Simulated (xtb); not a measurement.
Someone meant to run xtb with GFN2-xTB with ALPB(water) on C2H6N (SMILES [CH2]CN), doublet, geometry from GFN2-xTB.

Here is a job for xtb.
```
$ xtb mol.xyz --gfn 2 --chrg 0 --uhf 1 --alpb water --json

# file mol.xyz
10

C     1.23751548    0.19939039   -0.32137329
C     0.07136146   -0.37561144    0.36478766
N    -1.18022466    0.14452210   -0.15164343
H     2.22429519   -0.11624055   -0.04925947
H     1.10520449    0.90202772   -1.11776832
H     0.18451177   -0.22258751    1.46245244
H     0.04976662   -1.47072103    0.22913017
H    -1.18951019    1.15734169   -0.10872921
H    -1.96595694   -0.20414861    0.38519221
```

The log (banner, timings and long lists left out):

```
########################################################################
[ERROR] Program stopped due to fatal error
-2- reading geometry input 'mol.xyz' failed
-1- Error: Atom number missmatch in xyz file
 --> mol.xyz:1:1-2
  |
1 | 10
  | ^^ found 9 atoms in input
  |
########################################################################
```

Q: Why isn't this the intended calculation, and what should change?

A: The first line of the XYZ file counts one atom too many. The program stops before any SCF cycle: `-1- Error: Atom number missmatch in xyz file`. Mend: give the true count.
```diff
 # file mol.xyz
-10
+9
```
The mended run converges to -10.15598 Eh.
